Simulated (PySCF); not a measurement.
```xyz
3
charge 0 multiplicity 1, angstrom
No    0.0000    0.0000   -0.1359
F     1.6995    0.0000    1.0108
F    -1.6995    0.0000    1.0108
```

These are results of PySCF, PBE0, basis No Stuttgart RSC 1997 with ECP60, F def2-SVP (scalar-relativistic core potentials, no spin–orbit coupling, density fitting), not measurements.

This geometry of NoF₂ is a stationary point at this level.

(1) What is the point group?

(2) Is it a minimum?

(3) Which band is strongest in the infrared?

(4) What are the dipole moment and the gap between the highest occupied and lowest empty levels?

(5) Give the ideal-gas entropy at 298.15 K and 1 bar by parts.

Results:

(1) C2v.

(2) Yes: all harmonic wavenumbers are real.

(3) 516 cm⁻¹ (b2), 121 km/mol.

(4) 6.38 D and 4.63 eV.

(5) translation 179.9, rotation 98.9, vibration 17.8, spin 0.0; total 296.6 J/(mol K).

This need not be the most stable arrangement of these atoms. No spin–orbit coupling is included, which matters more the heavier the element.

The PySCF run behind this (3 atoms in its input) needed 31 s of wall time on 4 threads (processor not recorded).
